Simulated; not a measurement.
Reactions of F₂H₄O₂Si₂, SMILES `O[Si](O)(F)[SiH2]F`.

Isolated molecules relaxed with PBE0-D4/def2-TZVP; ΔE leaves out vibrations. CBS: MP2 limit from def2 TZ/QZ plus the TZ coupled-cluster correction, frozen cores. This one scheme is used for every species, atoms too. Functionals use def2-TZVPP. Open shells (•) are unrestricted, without spin–orbit coupling. Spin–orbit coupling would lower the free atoms: a little for F. One conformer a species, not always the lowest.

```json
{"reaction": "`O[Si](O)(F)[SiH2]F` + `C[SiH2]F` → `F[SiH2]C[SiH2]F` + `O[SiH](O)F`", "ωB97X-V (kcal/mol)": "-6.5", "B2PLYP (kcal/mol)": "-7.2", "CCSD(T)/CBS(def2) (kcal/mol)": "-7.9"}
{"reaction": "`O[Si](O)(F)[SiH2]F` + H₂ → `O[SiH](O)F` + `F[SiH3]`", "ωB97X-V (kcal/mol)": "-9.2", "B2PLYP (kcal/mol)": "-11.3", "CCSD(T)/CBS(def2) (kcal/mol)": "-9.9"}
{"reaction": "`O[Si](O)(F)[SiH2]F` → `O[Si]O` + `F[SiH2]F`", "ωB97X-V (kcal/mol)": "31.7", "B2PLYP (kcal/mol)": "26.3", "CCSD(T)/CBS(def2) (kcal/mol)": "28.9"}
{"reaction": "`O[Si](O)(F)[SiH2]F` + `O[SiH3]` → `O[Si](O)(F)O[SiH3]` + `F[SiH3]`", "ωB97X-V (kcal/mol)": "-36.0", "B2PLYP (kcal/mol)": "-37.7", "CCSD(T)/CBS(def2) (kcal/mol)": "-37.7"}
{"reaction": "`O[Si](O)(F)[SiH2]F` → F• + `O[Si](O)(F)[SiH2]`•", "ωB97X-V (kcal/mol)": "147.8", "B2PLYP (kcal/mol)": "146.2", "CCSD(T)/CBS(def2) (kcal/mol)": "149.5"}
{"reaction": "`O[Si](O)(F)[SiH2]F` → `O[SiH2]F` + `O[Si]F`", "ωB97X-V (kcal/mol)": "31.7", "B2PLYP (kcal/mol)": "26.6", "CCSD(T)/CBS(def2) (kcal/mol)": "29.5"}
{"reaction": "`O[Si](O)(F)[SiH2]F` → `O[Si](O)(F)F` + `[SiH2]`", "ωB97X-V (kcal/mol)": "48.9", "B2PLYP (kcal/mol)": "44.4", "CCSD(T)/CBS(def2) (kcal/mol)": "44.9"}
{"reaction": "`O[Si](O)(F)[SiH2]F` → `O[SiH](O)F` + `F[SiH]`", "ωB97X-V (kcal/mol)": "46.0", "B2PLYP (kcal/mol)": "41.3", "CCSD(T)/CBS(def2) (kcal/mol)": "43.0"}
{"reaction": "`O[Si](O)(F)[SiH2]F` → `O[Si](O)F`• + `F[SiH2]`•", "ωB97X-V (kcal/mol)": "85.4", "B2PLYP (kcal/mol)": "79.2", "CCSD(T)/CBS(def2) (kcal/mol)": "84.5"}
{"reaction": "`O[Si](O)(F)[SiH2]F` + `BCS` → `BCS[SiH2]F` + `O[SiH](O)F`", "ωB97X-V (kcal/mol)": "-20.6", "B2PLYP (kcal/mol)": "-21.9", "CCSD(T)/CBS(def2) (kcal/mol)": "-22.1"}
```

Largest T1 diagnostic: 0.015, for `F[SiH]`.

Wall times of runs on species here (2 to 11 atoms): PBE0-D4/def2-TZVPP single point (20 runs), 0.05 to 7.5 s each on 2 to 4 threads; wB97X-V/def2-TZVPP single point (20 runs), 0.15 to 17 s each on 2 to 4 threads; CCSD(T)/def2-TZVPP single point (20 runs), 0.1 s to 6.6 min each on 2 to 4 threads, plus one NVIDIA H100 GPU for 3 of the runs; PBE0-D4/def2-TZVP relaxation (20 runs), 0.15 s to 3.8 min each on 2 to 4 threads, plus one NVIDIA H100 GPU for one of the runs; PBE0-D4/def2-TZVP vibrational analysis (20 runs), 0.15 s to 4.7 min each on 2 to 4 threads. They ran on various AMD EPYC and Arm Neoverse processors (where recorded). Some hosts and some GPUs were shared, so the times are rough. The program was a development build.
